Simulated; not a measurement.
Initial-state core-level shifts of neutral polonium when its valence configuration changes from [Hg] 6p4. Method: scalar-relativistic Kohn-Sham, LDA (Slater exchange, Perdew-Wang correlation), spin-polarised, spherical densities, point nucleus; open shells are filled with parallel spins first (spin-orbit coupling, left out, can overturn this in heavy ions); computed with a radial shooting solver on a logarithmic mesh with Libxc functionals. Shifts are changes of the shell-averaged eigenvalues in eV (positive: less bound).

[
 {"valence": "[Xe] 4f13 5d10 6s2 6p5", "1s": "-22.074", "2p": "-23.551", "3d": "-25.829", "5p": "-9.053"},
 {"valence": "[Xe] 4f13.5 5d10 6s2 6p4.5", "1s": "-10.948", "2p": "-11.675", "3d": "-12.806", "5p": "-4.518"},
 {"valence": "[Xe] 4f12 5d10 6s2 6p6", "1s": "-44.862", "2p": "-47.904", "3d": "-52.523", "5p": "-18.178"},
 {"valence": "[Xe] 4f14 5d8 6s2 6p6", "1s": "-13.050", "2p": "-13.533", "3d": "-13.304", "5p": "-10.883"},
 {"valence": "[Xe] 4f14 5d10 6s1 6p5", "1s": "-1.774", "2p": "-1.742", "3d": "-1.758", "5p": "-1.708"},
 {"valence": "[Xe] 4f13.5 5d10 6s1.5 6p5", "1s": "-11.822", "2p": "-12.534", "3d": "-13.674", "5p": "-5.357"},
 {"valence": "[Xe] 4f13 5d10 6s1 6p6", "1s": "-23.776", "2p": "-25.224", "3d": "-27.520", "5p": "-10.679"},
 {"valence": "[Xe] 4f13.5 5d10 6s1 6p5.5", "1s": "-12.683", "2p": "-13.380", "3d": "-14.528", "5p": "-6.182"},
 {"valence": "[Xe] 4f14 5d10 6p6", "1s": "-3.503", "2p": "-3.441", "3d": "-3.472", "5p": "-3.361"}
]

Cost: 10 timed runs behind this took 0.4 to 0.49 s of wall time each (median 0.46 s), on one thread (processor not recorded).
